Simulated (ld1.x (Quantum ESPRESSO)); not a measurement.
Building the ultrasoft potential for Rn (Z = 86) (PBE, scalar-relativistic).

ld1.x (Quantum ESPRESSO) 7.5 input, shortened:

```
&input
   title='Rn', zed=86., rel=1, dft='PBE', iswitch=3,
   config='[Rn] 5f-2'
 /
 &inputp
   pseudotype=3, tm=.true., lloc=-1, rcloc=1.45,
   nlcc=.false.,
   which_augfun='PSQ', rmatch_augfun_nc=.true.
 /
8
6S  1  0   2.00   0.00  1.30  1.65  0.0
6S  1  0   0.00  -1.25  1.30  1.65  0.0
6P  2  1   6.00   0.00  1.45  1.75  0.0
6P  2  1   0.00   2.05  1.45  1.75  0.0
5D  3  2  10.00   0.00  1.95  2.05  0.0
5D  3  2   0.00  -0.84  1.95  2.05  0.0
5F  4  3  -2.00   0.05  1.40  1.60  0.0
5F  4  3  -2.00   1.90  1.40  1.60  0.0
 &test
   configts(1)='5d10 6s2 6p6'
 /
```

Results:

- Ghost test: ghost states, extra bound levels that the all-electron valence spectrum of the same l lacks: s at -167.7 eV, p at -70.5 eV (d not tested); a true bound ghost makes a file unfit for plane-wave use (spherical-Bessel basis up to 400 Ry, 20 bohr box)
- Configuration tests: test run stopped at test 3 of 7 (negative rho)
- Lowest eigenvalue of the overlap operator: -465.88 (d channel); it is negative, so in a basis up to 400 Ry S is not positive definite and the file is unfit for use
- Density cutoff estimated by the generator: 283 Ry

Note: ghost states, extra bound levels that the all-electron valence spectrum of the same l lacks: s at -167.7 eV, p at -70.5 eV (d not tested). A true bound ghost makes a file unfit for plane-wave use. Its overlap operator is not positive definite in a basis up to 400 Ry (lowest eigenvalue d -465.88), so the file is unfit for use: the generalised eigenproblem breaks down once the basis is large enough, and its test numbers describe a broken file.

Generation and tests took about 1.6 s on one core of a shared server CPU.
